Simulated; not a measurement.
`[CH3][SnH]([AlH2])[SiH3]` + H₂ → `[CH3][SnH2][AlH2]` + SiH₄ at 400 K and 1 bar (hydrogenolysis of the Sn–Si bond).

Isolated molecules relaxed with PBE0-D4/def2-TZVP; ΔE leaves out vibrations. CCSD(T)/CBS is the MP2 limit (def2-TZVPP, def2-QZVPP) plus CCSD(T) − MP2 in def2-TZVPP, frozen cores. This one scheme is used for every species. Elements past krypton have def2 core potentials. For Sn outer-core shells are correlated without core-valence functions, which leaves a few kJ/mol of doubt a bond.

```tsv
species	CCSD(T)/CBS energy (Eh)	H − E (kJ/mol)	S (J/(mol·K))
`[CH3][SnH]([AlH2])[SiH3]`	-788.57268	258.2	481.0
H₂	-1.17544	38.0	139.0
`[CH3][SnH2][AlH2]`	-498.27916	199.1	403.3
SiH₄	-291.46306	96.9	218.6
```

H − E and S are ideal-gas, rigid-rotor, harmonic terms from PBE0-D4/def2-TZVP, for one conformer and one mirror image of each species. For small species the MP2-based limit differs from directly extrapolated CCSD(T) by up to some mEh (0.8 for H₂); such offsets cancel only in part. 1 Eh = 2625.50 kJ/mol, R = 8.31446 J/(mol·K).

Task: By hand: ΔE, ΔH, ΔS and ΔG.

Result: ΔE = (-498.27916) + (-291.46306) − (-788.57268) − (-1.17544) = 0.00590 Eh = 15.5 kJ/mol. Δ(H − E) = 199.1 + 96.9 − 258.2 − 38.0 = -0.2, so ΔH = 15.3 kJ/mol. ΔS = 403.3 + 218.6 − 481.0 − 139.0 = 1.9 J/(mol·K). ΔG = 15.3 − 400 × (1.9)/1000 = 14.5 kJ/mol.

Task: By hand: the equilibrium constant, and the temperature at which ΔG would vanish if ΔH and ΔS stayed fixed.

Result: log₁₀ K = −ΔG/(RT ln 10) = -1.9. ΔG = 0 at ΔH/ΔS = 8053 K, far beyond where these terms or the molecules hold.

The number of gas molecules stays the same, so ΔS is small and ΔH decides. A doubt of 5 kJ/mol in ΔE shifts log₁₀ K by 0.7 here. Other conformers and mirror images would add mixing entropy, several J/(mol·K) or more a flexible species. Modes under 60 cm⁻¹, often nearly free rotors, make the harmonic entropy too high. These are equilibria of isolated gas molecules and say nothing of rates. Largest T1 diagnostic: 0.012 (customary marks: 0.02 for closed shells, 0.045 for open ones).

Wall times of runs on species here (2 to 13 atoms): PBE0-D4/def2-TZVPP single point (4 runs), 0.05 to 4.5 s each on 2 to 4 threads; CCSD(T)/def2-QZVPP single point (2 runs), 0.15 to 12 s each on 2 threads; MP2/def2-QZVPP single point (2 runs), 24 to 25 s each on 2 to 4 threads; PBE0-D4/def2-TZVP relaxation (4 runs), 0.15 s to 2.5 min each on 2 to 4 threads; CCSD(T)/def2-TZVPP single point (4 runs), 0.1 s to 2.8 min each on 2 to 4 threads; PBE0-D4/def2-TZVP vibrational analysis (4 runs), 0.15 s to 3.9 min each on 2 to 4 threads. They ran on Arm Neoverse V1 or Intel Xeon Platinum 8488C (where recorded). Some hosts were shared, so the times are rough. The program was a development build.
